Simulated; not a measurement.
The numbers below are computed, except where a source is named.
Dispersion coefficients C6 (hartree bohr^6) between ground-configuration atoms and ions, from the Casimir-Polder integral (3/pi) of alpha_A(iw) alpha_B(iw). Code: a radial shooting solver on a logarithmic mesh with Libxc functionals. Model: scalar-relativistic Kohn-Sham, exchange-only LDA, spin-polarised, spherical densities, finite nucleus; open shells are filled with parallel spins first (spin-orbit coupling, left out, can overturn this in heavy ions); Fermi nuclear charge, rms radius of each element as measured or else 0.836 A^(1/3) + 0.57 fm. Response by self-consistent Sternheimer equations with the Hartree and adiabatic exchange-only LDA kernel, the relativistic mass of each level held fixed and spin-orbit coupling left out. For heavy and open-shell atoms this level of theory can miss by tens of per cent.

\begin{tabular}{lrrrrrrrrr}
C6 & I3+ & Tc & Eu & Al & Cd+ & Bk & Pd & Pd+ & At+ \\ \hline
I3+ & 57.37 &  &  &  &  &  &  &  &  \\
Tc & 207.6 & 1085 &  &  &  &  &  &  &  \\
Eu & 304.2 & 1780 & 3022 &  &  &  &  &  &  \\
Al & 161.6 & 891.4 & 1477 & 738.1 &  &  &  &  &  \\
Cd+ & 85.57 & 361.6 & 557.9 & 289.0 & 136.0 &  &  &  &  \\
Bk & 277.7 & 1504 & 2499 & 1240 & 491.8 & 2096 &  &  &  \\
Pd & 114.9 & 507.8 & 794.9 & 408.5 & 185.9 & 693.5 & 255.8 &  &  \\
Pd+ & 68.22 & 254.6 & 377.6 & 199.1 & 103.0 & 342.0 & 138.9 & 81.39 &  \\
At+ & 120.4 & 475.0 & 712.8 & 376.4 & 186.0 & 639.5 & 252.4 & 144.0 & 258.8 \\
\end{tabular}

Static polarisabilities (bohr^3): I3+ ([Kr] 4d10 5s2 5p2) 10.04, Tc ([Kr] 4d5 5s2) 96.02, Eu ([Xe] 4f7 6s2) 188.6, Al ([Ne] 3s2 3p1) 81.14, Cd+ ([Kr] 4d10 5s1) 22.59, Bk ([Rn] 5f9 7s2) 140.1, Pd ([Kr] 4d10) 35.02, Pd+ ([Kr] 4d9) 13.14, At+ ([Hg] 6p4) 25.55. The combination rule 2 Ca Cb / ((alpha_b/alpha_a) Ca + (alpha_a/alpha_b) Cb) gives 362.4 for Al-At+, against 376.4 from the integral.

Timing: 9 timed runs behind this needed 0.54 to 2.8 s of wall time each (median 1.4 s), on one thread (processor not recorded).
